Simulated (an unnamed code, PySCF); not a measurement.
Stretching the Ge1–H2 bond in GeH4 (SMILES [GeH4]) (multiplicity 1 held, fragments rigid). Energies count from the point at 1.536 Å.
Geometry at that point (charge 0, multiplicity 1):
```xyz
5

Ge     0.000     0.000     0.000
H     -0.616    -0.882    -1.096
H      0.573    -0.891     1.112
H     -1.082     0.918     0.587
H      1.125     0.855    -0.603
```

Restricted levels (R-, RO-) in cc, def2 and unpolarised 6-31G sets keep to the state of the molecule at rest. U- levels take the lowest unrestricted solution at each point, which mixes spins at long bonds. Curves can end on different states.

Correlated levels freeze the cores. Filled d and f shells under p-block atoms count as core. Rows in LANL2DZ carry no dispersion term and start afresh at each structure. LANL2DZ brings its own core potentials from Na on.

The values were computed with the unnamed code; PySCF for LANL2DZ rows. Values without a source in brackets are computed.

One of these levels gives 407.5 kJ/mol for the energy at R = 4.915 Å. Which one is it?
A) R-CCSD/cc-pVTZ
B) U-B3LYP/cc-pVTZ
C) U-HF/LANL2DZ
D) R-wB97X-V/cc-pVTZ

A, R-CCSD/cc-pVTZ. The others give 280.1 (U-HF/LANL2DZ), 370.3 (U-B3LYP/cc-pVTZ), 646.2 (R-wB97X-V/cc-pVTZ). With the bond stretched this far, CCSD on a closed-shell reference ends too high, so its 407.5 kJ/mol reflects a failure of the method and is not the true energy of the Ge–H bond.

Doubts at one or more of the structures used: a spin-contaminated determinant (U-HF/LANL2DZ, U-B3LYP/cc-pVTZ); a restricted determinant that unrestricted orbitals would lower (R-wB97X-V/cc-pVTZ, R-CCSD/cc-pVTZ); other coupled-cluster roots lie near (R-CCSD/cc-pVTZ); T1 above 0.05 (R-CCSD/cc-pVTZ).
